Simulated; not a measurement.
`[CH3][Nb]([F])(=[S])[Cl]` + H–F → `[F][Nb]([F])(=[S])[Cl]` + CH₄  (ligand exchange at the Nb–C bond)

Calculated with an electronic-structure code (gas phase, PBE0-D4/def2-TZVP geometries, no zero-point term in ΔE). CCSD(T)/CBS adds triple-zeta CCSD(T) − MP2 to the extrapolated MP2 energy (def2 sets, frozen cores). This one scheme is used for every species. DFT in def2-TZVPP. B3LYP here is the variant with VWN-RPA as its local correlation; programs differ in this. def2 core potentials past Kr. For Nb outer-core shells are correlated without core-valence functions, which leaves a few kJ/mol of doubt a bond.

`[CH3][Nb]([F])(=[S])[Cl]`:

```xyz
8

C    -0.249   -0.297   -1.070
Nb    0.312    0.274    0.891
F     2.043    0.928    0.810
S    -1.055    1.833    1.362
Cl   -0.024   -1.528    2.241
H    -0.159    0.546   -1.761
H     0.416   -1.108   -1.391
H    -1.285   -0.647   -1.083
```

H–F:

Z-matrix (Å, degrees):
```
F
H 1 0.920
```

`[F][Nb]([F])(=[S])[Cl]`:

```xyz
5

F    -1.313   -1.378   -0.018
Nb   -0.065   -0.021    0.072
F    -0.191    0.901    1.666
S     1.867   -0.895   -0.033
Cl   -0.298    1.392   -1.686
```

CH₄:

```xyz
5

C     0.000    0.000    0.000
H     0.777   -0.306   -0.700
H    -0.527   -0.881    0.365
H    -0.704    0.661   -0.505
H     0.454    0.526    0.839
```

(1) Is it downhill or uphill in electronic energy at CCSD(T)/CBS, and by how much? (Best estimate.)

(2) What do these levels give: r2SCAN-D4, B3LYP-D4, ωB97M-V, PBE, r2SCAN, B3LYP, MP2/def2-SVP, CCSD/def2-SVP, MP2/def2-TZVPP, CCSD/def2-TZVPP, CCSD(T)/def2-TZVPP, MP2/def2-QZVPP? (Best estimate.)

Largest T1 diagnostic among the species: 0.023, so the coupled-cluster value is less sure than usual.

Answers

(1) The program gave: Downhill: ΔE = -1.67 eV.

(2) The calculation gave: r2SCAN-D4 -1.92, B3LYP-D4 -1.87, ωB97M-V -1.83, PBE -1.89, r2SCAN -1.93, B3LYP -1.94, MP2/def2-SVP -1.96, CCSD/def2-SVP -1.91, MP2/def2-TZVPP -1.69, CCSD/def2-TZVPP -1.70, CCSD(T)/def2-TZVPP -1.71, MP2/def2-QZVPP -1.67 eV.

Leaving LDA and LC-ωPBE aside and taking each functional with its dispersion term where it has one, the values, not all of them listed here, spread over 0.23 eV, from B97M-V to PBE-QIDH. LDA lies +0.08 eV from PBE without D4. At CCSD(T), def2-SVP lies −0.27 eV from the extrapolated value and def2-TZVPP −0.04 eV.

Wall-clock times of runs on species here (2 to 8 atoms): PBE0-D4/def2-TZVPP single point (4 runs), 0.15 to 4.4 s each on 2 to 4 threads; CCSD(T)/def2-QZVPP single point (2 runs), 0.75 to 4.8 s each on 2 threads; r2SCAN-D4/def2-TZVPP single point (4 runs), 0.5 to 8.5 s each on 2 to 4 threads; wB97M-V/def2-TZVPP single point (4 runs), 0.55 to 19 s each on 2 to 4 threads; MP2/def2-QZVPP single point (2 runs), 18 to 19 s each on 4 threads; CCSD(T)/def2-TZVPP single point (4 runs), 0.25 s to 4.5 min each on 2 to 4 threads. The processor was Arm Neoverse V1 (where recorded). Some hosts were shared with other jobs. The program was a development build.
